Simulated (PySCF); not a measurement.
The PySCF input:
```python
from pyscf import gto, scf

mol = gto.Mole()
mol.atom = '''
    C    -1.880866   -0.244399    0.198105
    Si   -0.031036    0.229411    0.241736
    Cl    0.942800   -0.932431   -1.179279
    Cl   -0.310547    2.073273   -1.154762
    Cl    0.455317   -1.184321    2.030917
    H    -2.022750   -1.288672    0.467088
    H    -2.444306    0.359935    0.904064
    H    -2.301943   -0.077457   -0.790994
'''
mol.basis = 'def2-tzvp'
mol.charge = -1
mol.spin = 1
mol.verbose = 5
mol.build()

mf = scf.UHF(mol)
mf = mf.density_fit(auxbasis='def2-universal-jkfit')
mf.kernel()
```

What does this run give for the nuclear repulsion energy, <S^2>, HOMO energy?


The nuclear repulsion energy is 412.1299 Eh, the <S^2> is 0.758 and the HOMO energy is -3.82 eV.

These values belong to the state on which the SCF converged, which isn't shown to be the lowest.
